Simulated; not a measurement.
Reactions of C$_{4}$H$_{10}$F$_{3}$NZr, SMILES `CC(C)(C)[NH][Zr]([F])([F])[F]`.

Isolated molecules relaxed with PBE0-D4/def2-TZVP; ΔE leaves out vibrations. CBS: MP2 limit from def2 TZ/QZ plus the TZ coupled-cluster correction, frozen cores. This one scheme is used for every species. Functionals use def2-TZVPP. Triplets are unrestricted, without spin–orbit coupling. Elements past krypton have def2 core potentials. For Br, Ga, Ge, In, Zr outer-core shells are correlated without core-valence functions, which leaves a few kJ/mol of doubt a bond. Scalar relativity is left out up to krypton. Each species was taken in one conformer, which may not be the lowest.

| reaction | ωB97X-V (kJ/mol) | ωB97M-V (kJ/mol) | r2SCAN-D4 (kJ/mol) | CCSD(T)/CBS(def2) (kJ/mol) |
| --- | --- | --- | --- | --- |
| `CC(C)(C)[NH][Zr]([F])([F])[F]` + `[NH2][In]([F])[F]` → `[NH2][Zr]([F])([F])[F]` + `CC(C)(C)[NH][In]([F])[F]` | 7 | 6 | 5 | 5 |
| `CC(C)(C)[NH][Zr]([F])([F])[F]` + `[F][Ga]([F])[SH]` → `C[S][Ga]([F])[F]` + `CC(C)[NH][Zr]([F])([F])[F]` | 28 | 29 | 26 | 29 |
| `CC(C)(C)[NH][Zr]([F])([F])[F]` + `C[N](C)[Ge][OH]` → `C[N](C)[Zr]([F])([F])[NH]C(C)(C)C` + `[OH][Ge][F]` | 51 | 49 | 55 | 51 |
| `CC(C)(C)[NH][Zr]([F])([F])[F]` + NH₃ → `[NH2][Zr]([F])([F])[F]` + `CC(C)(C)N` | 11 | 11 | 13 | 17 |
| `CC(C)(C)[NH][Zr]([F])([F])[F]` + H₂ → `CC(C)[NH][Zr]([F])([F])[F]` + CH₄ | -57 | -56 | -57 | -53 |
| `CC(C)(C)[NH][Zr]([F])([F])[F]` → `[CH2]` (triplet) + `CC(C)[NH][Zr]([F])([F])[F]` | 458 | 451 | 425 | 450 |
| `CC(C)(C)[NH][Zr]([F])([F])[F]` → `[NH2][Zr]([F])([F])[F]` + `C=C(C)C` | 93 | 85 | 85 | 88 |
| `CC(C)(C)[NH][Zr]([F])([F])[F]` + `CNC` → `C[N](C)[Zr]([F])([F])[NH]C(C)(C)C` + H–F | 123 | 119 | 118 | 103 |
| `CC(C)(C)[NH][Zr]([F])([F])[F]` + HBr → `CC(C)(C)Br` + `[NH2][Zr]([F])([F])[F]` | -11 | -13 | -15 | -12 |
| `CC(C)(C)[NH][Zr]([F])([F])[F]` + H–F → `[F][Zr]([F])([F])[F]` + `CC(C)(C)N` | -111 | -107 | -109 | -93 |

Largest T1 diagnostic: 0.018, for `[F][Zr]([F])([F])[F]`.

Wall-clock times of runs on species here (2 to 27 atoms): PBE0-D4/def2-TZVPP single point (21 runs), 0.05 to 12 s each on 2 to 11 threads, plus one NVIDIA H100 GPU for 5 of the runs; PBE0-D4/def2-TZVP vibrational analysis (17 runs), 0.15 s to 5.1 min each on 2 to 4 threads, plus one NVIDIA H100 GPU for one of the runs. They ran on various AMD EPYC and Arm Neoverse processors (where recorded). Some hosts and some GPUs were shared with other jobs. The program was a development build.
